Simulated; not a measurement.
Reactions of `N[SiH2]S[SiH3]`.

Program: an electronic-structure code. Geometries: PBE0-D4/def2-TZVP. ΔE: electronic, gas phase. CCSD(T)/CBS adds triple-zeta CCSD(T) − MP2 to the extrapolated MP2 energy (def2 sets, frozen cores). This one scheme is used for every species. Functionals use def2-TZVPP. B3LYP here is the variant with VWN-RPA as its local correlation; programs differ in this. Elements past krypton have def2 core potentials. For Sb outer-core shells are correlated without core-valence functions, which leaves a few kJ/mol of doubt a bond. Each species was taken in one conformer, which may not be the lowest.

```json
{"reaction": "`N[SiH2]S[SiH3]` + H₂S → `[SiH3]S[SiH2]S` + NH₃", "CCSD(T)/CBS(def2) (kJ/mol)": "-7"}
{"reaction": "`N[SiH2]S[SiH3]` + `N=C(F)S` → `N=C(F)S[SiH2]N` + `[SiH3]S`", "CCSD(T)/CBS(def2) (kJ/mol)": "6"}
{"reaction": "`N[SiH2]S[SiH3]` + `O=CO` → `N[SiH2]OC=O` + `[SiH3]S`", "CCSD(T)/CBS(def2) (kJ/mol)": "-27"}
{"reaction": "`N[SiH2]S[SiH3]` + `O[BH][SbH2]` → `N[SiH2][SbH2]` + `OBS[SiH3]`", "CCSD(T)/CBS(def2) (kJ/mol)": "?"}
{"reaction": "`N[SiH2]S[SiH3]` + `C=NBF` → `C=NB(F)[SiH3]` + `N[SiH2]S`", "CCSD(T)/CBS(def2) (kJ/mol)": "81"}
{"reaction": "`N[SiH2]S[SiH3]` + `OC1=CS1` → `[SiH3]OC1=CS1` + `N[SiH2]S`", "CCSD(T)/CBS(def2) (kJ/mol)": "-29"}
{"reaction": "`N[SiH2]S[SiH3]` + `O[SiH3]` → `N[SiH2]O[SiH3]` + `[SiH3]S`", "CCSD(T)/CBS(def2) (kJ/mol)": "?"}
{"reaction": "`N[SiH2]S[SiH3]` + `CSCS` → `CSC([SiH3])S` + `N[SiH2]S`", "CCSD(T)/CBS(def2) (kJ/mol)": "73"}
{"reaction": "`N[SiH2]S[SiH3]` + `C=CSC` → `C=C([SiH3])SC` + `N[SiH2]S`", "CCSD(T)/CBS(def2) (kJ/mol)": "62"}
{"reaction": "`N[SiH2]S[SiH3]` + `N=C[SiH3]` → `N=C([SiH3])[SiH2]N` + `[SiH3]S`", "CCSD(T)/CBS(def2) (kJ/mol)": "?"}
```

Question: Fill in the missing values. (An estimate is asked.)

Answer: The calculation gave: `N[SiH2]S[SiH3]` + `O[BH][SbH2]` → `N[SiH2][SbH2]` + `OBS[SiH3]`: -22.0 kJ/mol; `N[SiH2]S[SiH3]` + `O[SiH3]` → `N[SiH2]O[SiH3]` + `[SiH3]S`: -53.2 kJ/mol; `N[SiH2]S[SiH3]` + `N=C[SiH3]` → `N=C([SiH3])[SiH2]N` + `[SiH3]S`: +77.4 kJ/mol.

Largest T1 diagnostic: 0.016, for `O=CO`.

Wall times of runs on species here (3 to 13 atoms): PBE0-D4/def2-TZVPP single point (25 runs), 0.25 to 5.5 s each; PBE0-D4/def2-TZVP relaxation (25 runs), 0.6 to 74 s each; CCSD(T)/def2-TZVPP single point (25 runs), 0.3 s to 6.7 min each; PBE0-D4/def2-TZVP vibrational analysis (17 runs), 2.9 s to 6.3 min each. They ran on 2 to 4 threads of various AMD EPYC, Arm Neoverse and Intel Xeon processors (where recorded). Some hosts were shared, so the times are rough. The program was a development build.
